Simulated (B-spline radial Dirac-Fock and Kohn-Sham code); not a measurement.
ΔSCF core binding energies without Breit or QED terms, calculated with a radial B-spline solver.

A sound run for the Lr⁴⁺ ion in the configuration [Rn] 5f13: The ground state converged in 11 iterations, with total energy -37703.96829 Ha, virial ratio 1.76047 and highest orbital energy -63.13 eV. ΔSCF binding energies: K (1s) 154113.7 eV, L3 (2p3/2) 22496.0 eV, M5 (3d5/2) 4941.4 eV.

A second run, with one unsound setting: The ground state converged in 9 iterations, with total energy -37397.31013 Ha, virial ratio 1.73677 and highest orbital energy 763.60 eV. ΔSCF binding energies: K (1s) 153549.9 eV, L3 (2p3/2) 21961.3 eV, M5 (3d5/2) 4441.8 eV.

```
iter   energy (Ha)        error
   1   -37372.63936513  6.06e+00
   2   -37393.69407726  9.56e-01
   3   -37397.00437018  2.69e-01
   4   -37397.28350044  7.39e-02
   5   -37397.30573033  3.53e-02
   6   -37397.31012624  1.25e-03
   7   -37397.31013016  1.32e-05
   8   -37397.31013016  1.84e-06
   9   -37397.31013016  3.80e-08
```

Question: Which fault fits the second run best?
A. box too small
B. too few iterations
C. functional not served
D. damping too heavy

Answer: A. The input had rmax = 1.0: rmax squeezes the outer orbitals.
